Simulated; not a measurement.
Sum of <r^2> over all electrons (bohr^2) across the periodic table, neutral atoms in their NIST ground configurations, period by period with the f blocks last; some elements are not shown. Method: scalar-relativistic Kohn-Sham, PBE, spin-polarised, spherical densities, finite nucleus; open shells are filled with parallel spins first (spin-orbit coupling, left out, can overturn this in heavy ions); Fermi nuclear charge, rms radius of each element as measured or else 0.836 A^(1/3) + 0.57 fm; computed with a radial shooting solver on a logarithmic mesh with Libxc functionals.

He 2.51
Li 18.0  Be 16.8  B 16.1  C 14.2  N 12.6  O 11.7  F 10.7  Ne 9.83
Mg 28.2  Al 32.7  Si 32.0  P 30.3  S 29.2  Cl 27.7  Ar 26.2
K 47.7  Ca 52.8  Sc 50.0  Ti 47.2  V 44.8  Cr 37.5  Mn 40.7  Fe 38.9  Co 37.2  Ni 35.7  Cu 31.3  Zn 33.0  Ga 39.8  Ge 40.9  As 40.7  Se 40.8  Br 40.1  Kr 39.2
Rb 62.4  Sr 69.6  Zr 65.8  Nb 57.9  Mo 55.4  Tc 59.2  Ru 52.5  Rh 51.0  Pd 45.1  Ag 48.2  Cd 50.6  In 58.7  Sn 60.7  Sb 61.2  Te 61.9  I 61.7  Xe 61.0
Cs 87.4  Ba 96.7  Lu 74.0  Hf 72.6  Ta 71.0  W 69.4  Re 68.0  Os 66.7  Ir 65.3  Pt 61.2  Au 60.0  Hg 61.3  Tl 70.7  Pb 73.6  Bi 74.8  Po 76.2  At 76.5  Rn 76.3
Fr 100  Ra 110  Lr 103  Rf 88.1  Db 86.7  Sg 85.3  Bh 84.0  Hs 83.1
La 95.3  Ce 93.1  Pr 90.2  Nd 88.2  Pm 86.3  Sm 84.5  Eu 82.8  Gd 82.5  Tb 79.6  Dy 78.1  Ho 76.5  Er 75.1  Tm 73.7  Yb 72.4
Ac 111  Th 110  Pa 107  U 104  Np 102  Pu 98.1  Am 96.3  Cm 97.3  Bk 92.8  Cf 91.1  Es 89.4  Fm 87.9  Md 86.4  No 84.9

Time and hardware: 105 timed runs behind this took 0.08 to 5.2 s of wall time each (median 0.32 s), on one thread (processor not recorded).
